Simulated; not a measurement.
Cost and result up the ladder for Cu(CO)(SiH3) (CH₃CuOSi) (7 atoms). Charge 0, multiplicity 1. Geometry: B3LYP-D4/def2-SVP.

Cartesian coordinates in Å:
```
Cu -0.484 0.443 0.591
C -1.491 1.396 1.882
O -2.083 1.966 2.659
Si 0.768 -0.723 -0.976
H 0.836 -0.053 -2.321
H 0.251 -2.106 -1.260
H 2.203 -0.924 -0.575
```

The program on 4 threads of Arm Neoverse V1 on a shared host. Times are rough, and most runs start from the orbitals of an earlier one. PBE0-D4/def2-TZVPD serves as the yardstick here, not as an exact answer. Differences are given only for rows in sets of like size (and for xTB, whose basis is part of the method), since another set adds its own error. Binding counts from free atoms at the same level (Cu doublet, C triplet, O triplet, Si triplet, H doublet; other spins of the atoms weren't run), without zero-point energy or a counterpoise term.

The 6-31G sets use Cartesian d functions. LC-ωPBE has ω = 0.4 bohr⁻¹. B3LYP takes the VWN-RPA correlation. HSE06 is defined as in plane-wave codes, on full-range PBE exchange. Correlated methods freeze 16 core orbitals.

Correlated methods converge slowly with the basis.

| level | functions | wall time | binding energy per atom (eV) | difference from PBE0-D4/def2-TZVPD (eV) |
| --- | --- | --- | --- | --- |
| B3LYP-D4/6-31G | 66 | 0.9 s | 3.39 | – |
| PBE0-D4/def2-SVP | 92 | 1.1 s | 3.54 | – |
| HF/def2-TZVP | 162 | 1.1 s | 2.37 | -1.11 |
| revPBE-D4/def2-TZVP | 162 | 1.2 s | 3.52 | 0.05 |
| MP2/def2-TZVP | 162 | 1.4 s | 3.49 | 0.02 |
| LC-ωPBE/def2-TZVP | 162 | 1.6 s | 3.50 | 0.02 |
| HSE06-D4/def2-TZVP | 162 | 1.9 s | 3.48 | 0.00 |
| PBE-D4/def2-TZVPD | 195 | 1.9 s | 3.62 | 0.15 |
| BHLYP-D4/def2-TZVP | 162 | 2 s | 3.32 | -0.16 |
| PBE0-D4/def2-TZVP (with forces) | 162 | 2.7 s | 3.48 | 0.00 |
| PBE0-D4/def2-TZVPD | 195 | 2.7 s | 3.48 | 0.00 |
| r2SCAN-D4/def2-TZVP | 162 | 2.9 s | 3.57 | 0.09 |
| r2SCANh-D4/def2-TZVP | 162 | 3.2 s | 3.51 | 0.03 |
| r2SCAN-D4/def2-TZVPD | 195 | 3.8 s | 3.57 | 0.09 |
